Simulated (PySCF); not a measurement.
## Cost of response and excited-state runs on SMILES O(C)[C@]1(F)[SiH2]OC(=O)[SiH2]1, C3H7FO3Si2

Geometry (Å), atoms numbered from 1 in this order:
```xyz
16

C    -2.5227   -0.0264    0.1028
O    -1.3684    0.7867    0.0146
C    -0.2211    0.1453   -0.4206
F    -0.4536   -0.3325   -1.7432
Si    0.4597   -1.3487    0.6177
O     2.0478   -0.9433    0.6828
C     2.5715    0.2187    0.2209
O     3.7475    0.4271    0.3032
Si    1.2403    1.4079   -0.5241
H    -2.8125   -0.3966   -0.8842
H    -3.3101    0.6086    0.5023
H    -2.3504   -0.8802    0.7674
H     0.3766   -2.5938   -0.1257
H    -0.0289   -1.3104    1.9897
H     1.0337    2.5243    0.3895
H     1.5829    1.7224   -1.9044
```

PySCF with density fitting, on 1 thread of an Intel Xeon 6975P-C, shared host. Command: `OMP_NUM_THREADS=1 python excited_run.py task.json out`

How long does this run take, and how much memory?
- excited states, CAM-B3LYP/def2-SVP; Tamm-Dancoff; spin-orbit couplings; 6 states; 6 triplets; quadratic response for 4 states


```tsv
run	level	basis functions	wall time	peak memory (GiB)
excited states	CAM-B3LYP/def2-SVP	169	27 s	0.86
```
Times from a shared host are rough.
